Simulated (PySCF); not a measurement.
# Levels along the 37-electron series

One electron added to the closed shell [Kr]: EOM-EA-CCSD calculated with PySCF 2.14, two-component X2C-1e with screened spin-orbit coupling, each ion in its own even-tempered basis, [Ar] 3d10 frozen, the virtual space cut to natural spinors and corrected at second order; no Breit or QED terms. Binding energy of 4d3/2 and energies of the other levels above it, in eV.

| ion | 4d3/2 binding | 4d5/2 − 4d3/2 | NIST ionisation energy |
| --- | --- | --- | --- |
| Re³⁸⁺ | 1697.9 | 21.218 | 1696 ± 4 (t) |
| Os³⁹⁺ | 1777.8 | 22.810 | 1776 ± 4 (t) |
| Ir⁴⁰⁺ | 1859.4 | 24.463 | 1857 ± 4 (t) |
| Pt⁴¹⁺ | 1942.9 | 26.233 | 1941 ± 4 (t) |
| Au⁴²⁺ | 2028.2 | 28.097 | 2026 ± 4 (t) |
| Hg⁴³⁺ | 2115.4 | 30.031 | 2113 ± 4 (t) |
| Tl⁴⁴⁺ | 2204.3 | 32.093 | 2202 ± 4 (t) |
| Pb⁴⁵⁺ | 2295.0 | 34.225 | 2292 ± 4 (t) |
| Bi⁴⁶⁺ | 2387.7 | 36.500 | 2385 ± 4 (t) |
| At⁴⁸⁺ | 2578.3 | 41.350 | 2576 ± 4 (t) |

Each ion has its own basis, which adds noise of up to about 0.1 % of the binding energies along the series.

NIST values marked (s) are semi-empirical, (t) theoretical.

Time and hardware: 10 timed runs behind this took 7.4 to 12 s of wall time each (median 10 s), on one thread of various AMD EPYC, Arm Neoverse and Intel Xeon processors. The hosts were shared with other jobs. Work shared with other runs, such as the integrals, isn't counted.
